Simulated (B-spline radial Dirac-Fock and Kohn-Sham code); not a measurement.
**Auger decay of the 4f5/2 hole in Hs**

System: the Hs atom in the configuration 1s2 2s2 2p6 3s2 3p6 3d10 4s2 4p6 4d10 4f14 5s2 5p6 5d10 5f14 6s2 6p6 6d6 7s2 (predicted ground configuration).

These are calculated numbers from a radial atomic solver; the model is a relativistic independent-particle model: LDA orbitals of the hole state, radiative multipoles to third order, Auger rates from the Coulomb interaction with a continuum orbital, Dirac-Fock energies. Kinetic energies are configuration averages from the vacuum level; the two-hole energies are estimated from single-hole states.

```tsv
transition	kinetic energy (eV)	width (meV)	share (%)
N6-O2O5	55.70	48.5	3.7
N6-O1O6	132.0	99.8	7.6
N6-O1O7	136.6	26.4	2.0
N6-O3O4	194.9	36.0	2.7
N6-O2O6	235.7	91.9	7.0
N6-O3O6	397.6	135	10.3
N6-O4O6	550.9	121	9.2
N6-O5O6	573.0	184	14.0
N6-O6O6	751.7	129	9.8
N6-O6O7	755.7	211	16.1
```

The listed channels hold 82 % of the non-radiative rate. Summed by principal shells, of 1.31 eV in all: NOO 89.8 %, NOP 9.4 %, NNP 0.5 %, NOQ 0.3 %.
